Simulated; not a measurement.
**Ligand exchange: C2H8GaN + CH2N2 → C2H9GaN2 + HCN**

Gas-phase species: C2H8GaN `C[CH2][GaH][NH2]`, singlet; CH2N2 (cyanamide) `N#CN`, singlet; C2H9GaN2 `C[CH2][Ga]([NH2])[NH2]`, singlet; HCN (hydrogen cyanide) `C#N`, singlet. The partners trade H for NH2: Ga–H and C–NH2 bonds give way to Ga–NH2 and C–H.

Shapes, held fixed at every level: PBE0-D4/def2-TZVP. Flexible molecules stand in one conformer, not always the lowest. Programs: an electronic-structure code. The zero-point and thermal change to 298 K, harmonic and unscaled (PBE0-D4/def2-TZVP), is +4.0 kJ/mol.

| level | kind | ΔH(298 K) (kJ/mol) |
| --- | --- | --- |
| B3LYP-D4/def2-TZVPP | global hybrid | -61.4 |
| PBE0-D4/def2-TZVPP | global hybrid | -53.8 |
| r2SCAN0-D4/def2-TZVPP | global hybrid | -59.9 |
| wB97M-V/def2-TZVPP | range-separated hybrid | -67.0 |
| MP2/def2-SVP | perturbation theory | -67.6 |
| CCSD/def2-SVP | coupled cluster or CI | -64.4 |
| MP2/def2-TZVPP | perturbation theory | -84.0 |

MP2/def2-TZVPP gives ΔH(298 K) = -84.0 kJ/mol; the levels span -84.0 to -53.8. The median of the levels is -64.4. No measured value is set beside it here. Relativity is left out for Ga. Outer-core shells of Ga are correlated, in sets that cover them unevenly. MP2/def2-TZVPP lies outside the range of the other correlated levels here, so it shouldn't be taken on trust.

Timing: 28 timed runs behind this (inputs of 3 to 14 atoms) needed 0.25 s to 4.9 min of wall time each (median 4.1 s), on 2 to 4 threads of various Arm Neoverse processors (where recorded). Some hosts were shared with other jobs. The program was a development build.
